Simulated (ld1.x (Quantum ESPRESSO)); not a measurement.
Pseudopotential generation for Pu (Z = 94): TM, PBE, scalar-relativistic.

ld1.x (Quantum ESPRESSO) 7.5 was run on this input:

```
&input
   title='Pu', zed=94., rel=1, dft='PBE', iswitch=3,
   config='[Rn] 5f6 6d0 7s1.5 7p0',
   nld=4, rlderiv=4.55, eminld=-2.0, emaxld=5.0, deld=0.02
 /
 &inputp
   pseudotype=2, tm=.true., lloc=-1, rcloc=3.90,
   nlcc=.true., rcore=0.90,
   file_pseudopw='Pu.UPF', file_wfcaegen='ae.wfc', file_wfcncgen='nc.wfc', file_beta='beta', file_chi='chi'
 /
4
7S  1  0   1.50   0.00  3.35  3.35  0.0
7P  2  1   0.00   0.00  4.20  4.20  0.0
6D  3  2   0.00   0.00  3.80  3.80  0.0
5F  4  3   6.00   0.00  1.10  1.10  0.0
 &test
   configts(1)='5f6 6d0 7s1.5 7p0'
 /
```

Command:

```bash
ld1.x < Pu.in > Pu.out
```

Output (shortened: banner, matrices, multipoles, cross overlaps and the repeated all-electron block are left out):

```
Program LD1 v.7.5
     --------------------------- All-electron run ----------------------------

     Pu
     scalar relativistic calculation

     atomic number is 94.00
     dft =PBE   lsd =0 sic =0 latt =0  beta=0.20 tr2=1.0E-14
     Exchange-correlation= PBE
                           (   1   4   3   4   0   0   0)
     mesh =1293 r(mesh) = 100.15362 a.u. xmin = -7.00 dx = 0.01250
     1 Ry =  13.60569312 eV, c = 137.03599908

     n l     nl                  e(Ry)          e(Ha)          e(eV)
     1 0     1S 1( 2.00)     -8997.2137     -4498.6068   -122413.3279
     2 0     2S 1( 2.00)     -1696.2107      -848.1053    -23078.1218
     2 1     2P 1( 6.00)     -1396.9937      -698.4968    -19007.0670
     3 0     3S 1( 2.00)      -431.2996      -215.6498     -5868.1306
     3 1     3P 1( 6.00)      -348.7380      -174.3690     -4744.8220
     4 0     4S 1( 2.00)      -111.3583       -55.6791     -1515.1064
     4 1     4P 1( 6.00)       -84.4340       -42.2170     -1148.7828
     3 2     3D 1(10.00)      -279.8271      -139.9135     -3807.2410
     5 0     5S 1( 2.00)       -25.0087       -12.5044      -340.2608
     5 1     5P 1( 6.00)       -16.6040        -8.3020      -225.9095
     4 2     4D 1(10.00)       -58.2645       -29.1323      -792.7295
     6 0     6S 1( 2.00)        -3.8202        -1.9101       -51.9765
     5 2     5D 1(10.00)        -8.0032        -4.0016      -108.8893
     4 3     4F 1(14.00)       -30.8237       -15.4118      -419.3774
     6 1     6P 1( 6.00)        -1.8633        -0.9317       -25.3519
     5 3     5F 1( 6.00)        -0.3605        -0.1802        -4.9044
     6 2     6D 1( 0.00)        -0.2892        -0.1446        -3.9351
     7 0     7S 1( 1.50)        -0.4634        -0.2317        -6.3052
     7 1     7P 1( 0.00)        -0.2145        -0.1072        -2.9178

     final scf error:  5.0E-15 reached in  31 iterations

     Etot =  -59141.919684 Ry,  -29570.959842 Ha, -804666.809919 eV

     Ekin =   70328.339551 Ry,   35164.169776 Ha,  956865.805787 eV
     Encl = -150417.198041 Ry,  -75208.599020 Ha,-2046530.236962 eV
     Eh   =   21928.545456 Ry,   10964.272728 Ha,  298353.060112 eV
     Exc  =    -981.606651 Ry,    -490.803325 Ha,  -13355.438856 eV

     normalization and overlap integrals

     s(1S/1S) =  1.000000  <r> =   0.0132  <r2> =    0.0002  r(max) =   0.0078
     s(2S/2S) =  1.000000  <r> =   0.0554  <r2> =    0.0037  r(max) =   0.0465
     s(2P/2P) =  1.000000  <r> =   0.0520  <r2> =    0.0033  r(max) =   0.0400
     s(3S/3S) =  1.000000  <r> =   0.1430  <r2> =    0.0235  r(max) =   0.1329
     s(3P/3P) =  1.000000  <r> =   0.1479  <r2> =    0.0254  r(max) =   0.1362
     s(4S/4S) =  1.000000  <r> =   0.3091  <r2> =    0.1078  r(max) =   0.2957
     s(4P/4P) =  1.000000  <r> =   0.3340  <r2> =    0.1266  r(max) =   0.3148
     s(3D/3D) =  1.000000  <r> =   0.1347  <r2> =    0.0212  r(max) =   0.1115
     s(5S/5S) =  1.000000  <r> =   0.6390  <r2> =    0.4562  r(max) =   0.6106
     s(5P/5P) =  1.000000  <r> =   0.7210  <r2> =    0.5832  r(max) =   0.6748
     s(4D/4D) =  1.000000  <r> =   0.3462  <r2> =    0.1378  r(max) =   0.3188
     s(6S/6S) =  1.000000  <r> =   1.4164  <r2> =    2.2428  r(max) =   1.2927
     s(5D/5D) =  1.000000  <r> =   0.8434  <r2> =    0.8079  r(max) =   0.7647
     s(4F/4F) =  1.000000  <r> =   0.3404  <r2> =    0.1354  r(max) =   0.2744
     s(6P/6P) =  1.000000  <r> =   1.7761  <r2> =    3.5596  r(max) =   1.5593
     s(5F/5F) =  1.000000  <r> =   1.4258  <r2> =    2.6231  r(max) =   0.9942
     s(6D/6D) =  1.000000  <r> =   3.3119  <r2> =   13.1783  r(max) =   2.4150
     s(7S/7S) =  1.000000  <r> =   3.9330  <r2> =   17.4390  r(max) =   3.3845
     s(7P/7P) =  1.000000  <r> =   5.6183  <r2> =   35.6892  r(max) =   4.8028

     ------------------------ End of All-electron run ------------------------

     --------------------- Generating NC pseudopotential ---------------------

      Generating local potential from pseudized AE potential:
      Matching radius rcloc =   3.9000

      Local pseudo, rcloc= 3.883 Estimated cut-off energy=     4.17 Ry

      Computing core charge for nlcc:

       r > 0.91 : true rho core
       r < 0.91 : rho core = a sin(br)/r    a=  41.88  b=   2.76

      Integrated core pseudo-charge :  26.98

      Wfc   7S  rcut= 3.342  Using Troullier-Martins method

      Wfc   7P  rcut= 4.186  Using Troullier-Martins method

      Wfc   6D  rcut= 3.787  Using Troullier-Martins method

      Wfc   5F  rcut= 1.113  Using Troullier-Martins method

     ------------------- End of pseudopotential generation -------------------

     Computing logarithmic derivative in   4.54022
     Computing logarithmic derivative in   4.54022
     Computing the partial wave expansion
     R is outside the sphere for l=    0 j= 0.00
     R is outside the sphere for l=    1 j= 0.00
     R is outside the sphere for l=    2 j= 0.00
     R is outside the sphere for l=    3 j= 0.00

     ---------------------- Testing the pseudopotential ----------------------

     Pu
     scalar relativistic calculation

     atomic number is 94.00   valence charge is  8.00
     dft =PBE   lsd =0 sic =0 latt =0  beta=0.20 tr2=1.0E-14
     mesh =1293 r(mesh) = 100.15362 xmin = -7.00 dx = 0.01250

     n l     nl             e AE (Ry)        e PS (Ry)    De AE-PS (Ry)
     4 3     5F   1( 6.00)       -0.36047       -0.36029       -0.00018
     3 2     6D   1( 0.00)       -0.28923       -0.28923        0.00000
     1 0     7S   1( 1.50)       -0.46342       -0.46342        0.00000
     2 1     7P   1( 0.00)       -0.21445       -0.21445       -0.00000

     eps = 2.3E-15  iter =  5

     Etot =  -59141.919684 Ry,  -29570.959842 Ha, -804666.809919 eV
     Etotps =   -86.217455 Ry,     -43.108728 Ha,   -1173.048237 eV

     Ekin =      74.880677 Ry,      37.440339 Ha,    1018.803513 eV
     Encl =     -22.288278 Ry,     -11.144139 Ha,    -303.247470 eV
     Ehrt =      28.875514 Ry,      14.437757 Ha,     392.871380 eV
     Ecxc =     -67.495407 Ry,     -33.747704 Ha,    -918.321801 eV
     (Ecc =     -55.009280 Ry,     -27.504640 Ha,    -748.439381 eV)
     Epseu=    -100.189961 Ry,     -50.094980 Ha,   -1363.153859 eV

     ---------------------- End of pseudopotential test ----------------------
```

Generation and configuration tests took about 2.6 s on one core of a shared server CPU.

Transferability test of the new file with ld1.x, input:

```
&input
   title='Pu', zed=94., rel=1, dft='PBE', iswitch=2,
   config='[Rn] 5f6 6d0 7s1.5 7p0'
 /
 &test
   file_pseudo='Pu.UPF', nconf=8,
   configts(1)='5f6 6d0 7s1.5 7p0',
   configts(2)='5f6 6d0 7s2 7p0',
   configts(3)='5f6 6d0 7s1 7p0',
   configts(4)='5f6 6d0 7s0 7p0',
   configts(5)='5f5 6d0 7s0 7p0',
   configts(6)='5f5 6d1 7s2 7p0',
   configts(7)='5f6 6d0 7s0 7p2',
   configts(8)='5f5 6d0 7s2 7p0'
 /
```

```bash
ld1.x < Pu.test.in > Pu.test.out
```

Pseudopotential blocks of its output, shortened (energy terms left out; the distinct warnings before each block abridged to one line each):

```
     BEWARE! Errors in PS-KS equations
     ---------------------- Testing the pseudopotential ----------------------

     n l     nl             e AE (Ry)        e PS (Ry)    De AE-PS (Ry)
     4 3     5F   1( 6.00)       -0.36047       -0.36029       -0.00018
     3 2     6D   1( 0.00)       -0.28923       -0.28923        0.00000
     1 0     7S   1( 1.50)       -0.46342       -0.46342        0.00000
     2 1     7P   1( 0.00)       -0.21445       -0.21445       -0.00000

     eps = 9.3E-15  iter =  6

     Etot =  -59141.919684 Ry,  -29570.959842 Ha, -804666.809920 eV
     Etotps =   -86.217455 Ry,     -43.108727 Ha,   -1173.048232 eV

     ---------------------- End of pseudopotential test ----------------------

          ---------------------- Testing the pseudopotential ----------------------

     n l     nl             e AE (Ry)        e PS (Ry)    De AE-PS (Ry)
     4 3     5F   1( 6.00)       -0.14494       -0.14610        0.00117
     3 2     6D   1( 0.00)       -0.09671       -0.09626       -0.00046
     1 0     7S   1( 2.00)       -0.28310       -0.28257       -0.00053
     2 1     7P   1( 0.00)       -0.07073       -0.07083        0.00010

     eps = 6.3E-15  iter = 10

     Etot =  -59142.105551 Ry,  -29571.052776 Ha, -804669.338779 eV
     Etotps =   -86.403365 Ry,     -43.201682 Ha,   -1175.577668 eV
     dEtot_ae =      -0.185868 Ry
     dEtot_ps =      -0.185910 Ry,   Delta E=       0.000042 Ry

     ---------------------- End of pseudopotential test ----------------------

          BEWARE! Errors in PS-KS equations
     ---------------------- Testing the pseudopotential ----------------------

     n l     nl             e AE (Ry)        e PS (Ry)    De AE-PS (Ry)
     4 3     5F   1( 6.00)       -0.59616       -0.59613       -0.00003
     3 2     6D   1( 0.00)       -0.50007       -0.50146        0.00139
     1 0     7S   1( 1.00)       -0.65609       -0.65741        0.00133
     2 1     7P   1( 0.00)       -0.37251       -0.37290        0.00039

     eps = 8.0E-15  iter =  8

     Etot =  -59141.640527 Ry,  -29570.820263 Ha, -804663.011794 eV
     Etotps =   -85.937769 Ry,     -42.968884 Ha,   -1169.242907 eV
     dEtot_ae =       0.279157 Ry
     dEtot_ps =       0.279686 Ry,   Delta E=      -0.000529 Ry

     ---------------------- End of pseudopotential test ----------------------

          BEWARE! Errors in PS-KS equations
     ---------------------- Testing the pseudopotential ----------------------

     n l     nl             e AE (Ry)        e PS (Ry)    De AE-PS (Ry)
     4 3     5F   1( 6.00)       -1.11818       -1.12468        0.00649  !
     3 2     6D   1( 0.00)       -0.96608       -0.97401        0.00793  !
     1 0     7S   1( 0.00)       -1.07276       -1.08035        0.00759  !
     2 1     7P   1( 0.00)       -0.71379       -0.71870        0.00491

     eps = 9.5E-16  iter =  7

     Etot =  -59140.779090 Ry,  -29570.389545 Ha, -804651.291353 eV
     Etotps =   -85.071849 Ry,     -42.535924 Ha,   -1157.461469 eV
     dEtot_ae =       1.140594 Ry
     dEtot_ps =       1.145606 Ry,   Delta E=      -0.005012 Ry

     ---------------------- End of pseudopotential test ----------------------

          BEWARE! Errors in PS-KS equations
     Warning: n=4, l=3 expected 0 nodes, found 1
     ---------------------- Testing the pseudopotential ----------------------

     n l     nl             e AE (Ry)        e PS (Ry)    De AE-PS (Ry)
     4 3     5F   1( 5.00)       -2.08319       -2.26801        0.18482  !
     3 2     6D   1( 0.00)       -1.67300       -1.72777        0.05476  !
     1 0     7S   1( 0.00)       -1.66001       -1.68911        0.02910  !
     2 1     7P   1( 0.00)       -1.19864       -1.21452        0.01589  !

     eps = 1.0E-15  iter =  7

     Etot =  -59139.186885 Ry,  -29569.593443 Ha, -804629.628303 eV
     Etotps =   -83.390909 Ry,     -41.695454 Ha,   -1134.591116 eV
     dEtot_ae =       2.732798 Ry
     dEtot_ps =       2.826546 Ry,   Delta E=      -0.093747 Ry

     ---------------------- End of pseudopotential test ----------------------

          ---------------------- Testing the pseudopotential ----------------------

     n l     nl             e AE (Ry)        e PS (Ry)    De AE-PS (Ry)
     4 3     5F   1( 5.00)       -0.37873       -0.49318        0.11446  !
     3 2     6D   1( 1.00)       -0.16067       -0.17292        0.01225  !
     1 0     7S   1( 2.00)       -0.32159       -0.31816       -0.00343
     2 1     7P   1( 0.00)       -0.08283       -0.07776       -0.00507  !

     eps = 6.3E-15  iter = 13

     Etot =  -59141.971312 Ry,  -29570.985656 Ha, -804667.512355 eV
     Etotps =   -86.222886 Ry,     -43.111443 Ha,   -1173.122131 eV
     dEtot_ae =      -0.051628 Ry
     dEtot_ps =      -0.005431 Ry,   Delta E=      -0.046197 Ry

     ---------------------- End of pseudopotential test ----------------------

          ---------------------- Testing the pseudopotential ----------------------

     n l     nl             e AE (Ry)        e PS (Ry)    De AE-PS (Ry)
     4 3     5F   1( 6.00)       -0.35536       -0.36784        0.01248  !
     3 2     6D   1( 0.00)       -0.25195       -0.25827        0.00632  !
     1 0     7S   1( 0.00)       -0.40863       -0.41221        0.00358
     2 1     7P   1( 2.00)       -0.16430       -0.16409       -0.00021

     eps = 3.3E-15  iter = 17

     Etot =  -59141.648111 Ry,  -29570.824055 Ha, -804663.114984 eV
     Etotps =   -85.942764 Ry,     -42.971382 Ha,   -1169.310867 eV
     dEtot_ae =       0.271573 Ry
     dEtot_ps =       0.274691 Ry,   Delta E=      -0.003118 Ry

     ---------------------- End of pseudopotential test ----------------------

          BEWARE! Errors in PS-KS equations
     ---------------------- Testing the pseudopotential ----------------------

     n l     nl             e AE (Ry)        e PS (Ry)    De AE-PS (Ry)
     4 3     5F   1( 5.00)       -0.93633       -1.08662        0.15029  !
     3 2     6D   1( 0.00)       -0.64313       -0.67114        0.02801  !
     1 0     7S   1( 2.00)       -0.75164       -0.75502        0.00338
     2 1     7P   1( 0.00)       -0.42695       -0.42089       -0.00606  !

     eps = 9.9E-15  iter = 13

     Etot =  -59141.579165 Ry,  -29570.789583 Ha, -804662.176930 eV
     Etotps =   -85.810809 Ry,     -42.905405 Ha,   -1167.515536 eV
     dEtot_ae =       0.340518 Ry
     dEtot_ps =       0.406646 Ry,   Delta E=      -0.066127 Ry

     ---------------------- End of pseudopotential test ----------------------
```
